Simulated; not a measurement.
Results of a calculation; reference values are marked as such.
Task: Ionisation of No, [Rn] 5f14 7s2, to No+, [Rn] 5f14 7s1, under several functionals. Scalar-relativistic Kohn-Sham, spin-polarised, spherical densities, finite nucleus; open shells are filled with parallel spins first (spin-orbit coupling, left out, can overturn this in heavy ions); a radial shooting solver on a logarithmic mesh with Libxc functionals. Known Delta-SCF values: exchange-only r2SCAN 5.615 eV. What does revPBE give, and what is its highest occupied eigenvalue?

Result: 6.561 eV by Delta-SCF; the 7s eigenvalue is -4.037 eV. NIST: 6.626 eV (measured).

Time and hardware: 12 timed runs behind this took 0.4 to 0.49 s of wall time each (median 0.47 s), on one thread of Arm Neoverse N1. The hosts were shared with other jobs, which can slow a run.
